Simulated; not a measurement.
A made-up structure of CBrF2 (charge +1), singlet:

```
4
angstrom
F -1.4005 -0.4371 -0.0257
C -0.0453 -0.1033 0.0497
F 0.7604 -1.0223 0.7280
Br 0.6854 1.5627 -0.7520
```

It is relaxed with PBE-D4/def2-SVP and then PBE0-D4/def2-TZVP. Atoms count as bonded within 1.22 times the sum of their covalent radii (H–H: 0.88 Å). The end point is not checked to be a true minimum.

(1) Does its bonding change? (Judge from chemistry; the calculation decides.)

## Answers

(1) Computed: No: no bond forms or breaks.

Where it ends: The first stage lowers the energy by 1.32 eV in 6 steps. It ends as CBrF₂ ([F][C]([F])[Br]), total charge +1:
```xyz
4
angstrom
F -1.2504 -0.3904 -0.0231
C -0.0404 -0.0922 0.0443
F 0.6788 -0.9128 0.6498
Br 0.6120 1.3955 -0.6711
```

Labels in which every atom is bracketed show which atoms are joined, not bond orders.

For scale, one of the runs: PBE0-D4/def2-TZVP relaxation, 141 basis functions, launched by `dft run in.yaml --threads 2 --pin off --events-out ev --progress --plain --max-ram 4352MiB`. Hardware: 2 CPU threads of an Arm Neoverse V2, shared host. Wall time about 16 s.
